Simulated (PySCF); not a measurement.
The aim was a calculation of H$_{2}$BO$_{2}$, charge +1, singlet, at a GFN2-xTB geometry (a state made from the parent by changing its charge) with CASSCF(2,3)/STO-3G (PySCF).

The PySCF input:
```python
from pyscf import gto, scf, mcscf
import numpy

mol = gto.M(
    atom='''
O     1.147163    0.089377   -0.415317
B    -0.000000    0.000000    0.000000
O    -1.147163   -0.089377    0.415317
H     2.036317    0.176724   -0.753931
H    -2.036317   -0.176724    0.753931
''',
    basis='sto-3g',
    charge=1,
    spin=0,
    verbose=4,
)

mf = scf.RHF(mol)
mf.kernel()
mc = mcscf.CASSCF(mf, 3, 3)
mc.fix_spin_(ss=0.0)
mc.kernel()
occ = numpy.linalg.eigvalsh(mc.fcisolver.make_rdm1(mc.ci, mc.ncas, mc.nelecas))[::-1]
ss = mc.fcisolver.spin_square(mc.ci, mc.ncas, mc.nelecas)[0]
print('natural occupations', occ.round(4), ' <S^2>', round(ss, 4))
```

What the program printed (banner, timings and long lists left out):

```
number of NR cGTOs = 17
basis = sto-3g
ecp = {}

******** <class 'pyscf.scf.hf.RHF'> ********
method = RHF
initial guess = minao
damping factor = 0
level_shift factor = 0
DIIS = <class 'pyscf.scf.diis.CDIIS'>
diis_start_cycle = 1
diis_space = 8
diis_damp = 0
SCF conv_tol = 1e-09
SCF conv_tol_grad = None
SCF max_cycles = 50
direct_scf = True
direct_scf_tol = 1e-13
Set gradient conv threshold to 3.16228e-05
Initial guess from minao.
init E= -174.055523981171
  HOMO = -0.467087568111696  LUMO = 0.162121559838913  gap/eV = 17.12165
cycle= 1 E= -173.020541666448  delta_E= 1.03  |g|= 0.42  |ddm|= 2.96
  HOMO = -0.672430218769048  LUMO = 0.0947894516575421  gap/eV = 20.87711
cycle= 2 E= -173.069519548991  delta_E= -0.049  |g|= 0.131  |ddm|= 0.606
  HOMO = -0.720888698854899  LUMO = 0.107576482957938  gap/eV = 22.54369
cycle= 3 E= -173.074290420379  delta_E= -0.00477  |g|= 0.0212  |ddm|= 0.154
  HOMO = -0.715848933544597  LUMO = 0.107588158943891  gap/eV = 22.40686
cycle= 4 E= -173.074530451423  delta_E= -0.00024  |g|= 0.00388  |ddm|= 0.0418
  HOMO = -0.71606513728772  LUMO = 0.107316234951844  gap/eV = 22.40535
cycle= 5 E= -173.074536428734  delta_E= -5.98e-06  |g|= 0.000222  |ddm|= 0.0074
  HOMO = -0.716080362263157  LUMO = 0.107395174678761  gap/eV = 22.40791
cycle= 6 E= -173.074536455623  delta_E= -2.69e-08  |g|= 1.45e-05  |ddm|= 0.000486
  HOMO = -0.716072268193093  LUMO = 0.107403493147921  gap/eV = 22.40792
cycle= 7 E= -173.074536455699  delta_E= -7.57e-11  |g|= 1.96e-06  |ddm|= 2.29e-05
  HOMO = -0.716072226623676  LUMO = 0.107403667106805  gap/eV = 22.40792
Extra cycle  E= -173.074536455701  delta_E= -2.53e-12  |g|= 8.2e-07  |ddm|= 4.17e-06
converged SCF energy = -173.074536455701
Traceback (most recent call last):
  File "input.py", line 22, in <module>
  File "site-packages/pyscf/mcscf/mc1step.py", line 870, in kernel
  File "site-packages/pyscf/mcscf/casci.py", line 875, in check_sanity
  File "site-packages/pyscf/mcscf/casci.py", line 825, in ncore
AssertionError
```

### Question
Why isn't this the intended calculation, and what should change?

### Answer
The active electrons leave an odd number for the core. The run stops with an error: `AssertionError`. Mend: 2 active electrons.
```diff
 mf.kernel()
-mc = mcscf.CASSCF(mf, 3, 3)
+mc = mcscf.CASSCF(mf, 3, 2)
 mc.fix_spin_(ss=0.0)
```
The mended run converges to -173.08235 Eh.
